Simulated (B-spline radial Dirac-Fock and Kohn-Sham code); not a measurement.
## Core and valence levels of Np⁵⁺

System: the Np⁵⁺ ion in the configuration [Rn] 5f1 7p1 (an excited configuration); nuclear rms radius 5.7436 fm (A = 237).

Input file task.json (cfg lists n, l and occupation; rrms is the nuclear radius in fm):

```json
{"items": [{
  "Z": 93,
  "q": 5,
  "cfg": [[1, 0, 2], [2, 0, 2], [2, 1, 6], [3, 0, 2], [3, 1, 6], [3, 2, 10], [4, 0, 2], [4, 1, 6], [4, 2, 10], [4, 3, 14], [5, 0, 2], [5, 1, 6], [5, 2, 10], [5, 3, 1], [6, 0, 2], [6, 1, 6], [7, 1, 1]],
  "A": 237,
  "rrms": 5.7436,
  "do": ["binding"]
}]}
```

Run with: `python xray_run.py task.json out`

Model: multi-electron Dirac-Fock with separately optimised hole states, Breit and Lamb-shift corrections added in first order. Program: a radial B-spline solver. Correlation energy is missing from these numbers. Energies are counted from the vacuum level.

All terms are in eV, carry their sign (relaxation lowers the binding energy) and add up to the binding energy; ⟨r⟩ is the mean radius of the orbital in the initial state.

| subshell | −ε (Koopmans) | relaxation | Gaunt | retardation | self-energy | vacuum polarisation | binding energy | ⟨r⟩ (bohr) |
| --- | --- | --- | --- | --- | --- | --- | --- | --- |
| K | 119608.3 | -103.13 | -551.85 | 53.43 | -356.59 | 90.51 | 118740.7 | 0.013 |
| L1 | 22678.1 | -60.63 | -67.34 | 5.24 | -58.67 | 14.38 | 22511.1 | 0.056 |
| L2 | 21851.5 | -66.57 | -113.57 | 10.77 | -5.40 | 1.74 | 21678.5 | 0.045 |
| L3 | 17808.3 | -60.25 | -71.57 | 17.14 | -5.37 | -0.43 | 17687.8 | 0.055 |
| M1 | 5883.5 | -33.17 | -13.27 | 1.02 | -13.78 | 3.37 | 5827.7 | 0.145 |
| M2 | 5508.4 | -34.81 | -22.46 | 1.73 | -1.60 | 0.45 | 5451.7 | 0.136 |
| M3 | 4564.6 | -31.35 | -13.64 | 3.46 | -1.41 | -0.14 | 4521.6 | 0.154 |
| M4 | 3974.8 | -35.11 | -9.95 | 0.96 | 0.90 | -0.15 | 3931.5 | 0.133 |
| M5 | 3786.0 | -33.98 | -6.95 | 1.05 | 0.42 | -0.14 | 3746.4 | 0.139 |
| N1 | 1607.0 | -14.22 | -2.98 | 0.22 | -3.66 | 0.90 | 1587.3 | 0.314 |
| N2 | 1436.2 | -14.39 | -5.20 | 0.37 | -0.34 | 0.11 | 1416.8 | 0.313 |
| N3 | 1185.6 | -12.61 | -2.80 | 0.82 | -0.29 | -0.05 | 1170.7 | 0.348 |
| N4 | 912.9 | -12.92 | -1.56 | 0.12 | 0.29 | -0.05 | 898.8 | 0.344 |
| N5 | 866.7 | -12.40 | -0.84 | 0.14 | 0.17 | -0.05 | 853.7 | 0.355 |
| N6 | 507.2 | -13.25 | 0.18 | -0.11 | 0.26 | -0.04 | 494.2 | 0.344 |
| N7 | 495.2 | -12.98 | 0.50 | -0.11 | 0.21 | -0.04 | 482.7 | 0.349 |
| O1 | 426.7 | -4.82 | -0.59 | 0.03 | -0.89 | 0.22 | 420.7 | 0.655 |
| O2 | 357.0 | -4.61 | -1.06 | 0.06 | -0.04 | 0.02 | 351.4 | 0.680 |
| O3 | 296.7 | -3.90 | -0.48 | 0.17 | -0.03 | -0.02 | 292.4 | 0.753 |
| O4 | 190.1 | -3.40 | -0.13 | 0.00 | 0.09 | -0.02 | 186.7 | 0.837 |
| O5 | 180.8 | -3.21 | 0.01 | 0.00 | 0.07 | -0.02 | 177.6 | 0.862 |
| O6,7 | 72.65 | -1.76 | 0.17 | -0.03 | 0.05 | -0.01 | 71.08 | 1.174 |
| P1 | 119.9 | -0.96 | -0.11 | 0.00 | -0.20 | 0.05 | 118.7 | 1.386 |
| P2 | 95.16 | -0.90 | -0.20 | 0.01 | 0.00 | 0.00 | 94.07 | 1.494 |
| P3 | 82.12 | -0.70 | -0.08 | 0.03 | 0.00 | -0.01 | 81.37 | 1.656 |
| Q2,3 | 36.80 | -0.02 | -0.03 | 0.01 | 0.00 | 0.00 | 36.75 | 3.409 |

For the deepest level, K (1s), the Breit terms make up -0.420 % of the binding energy, QED -0.224 % and orbital relaxation -0.087 %.

Spin-orbit splittings: 2p 3990.7 eV, 3p 930.1 eV, 3d 185.1 eV, 4p 246.1 eV, 4d 45.10 eV, 4f 11.44 eV, 5p 58.99 eV, 5d 9.03 eV.

Values without a named source are computed, but for edge energies of neutral atoms, which are taken from tables.
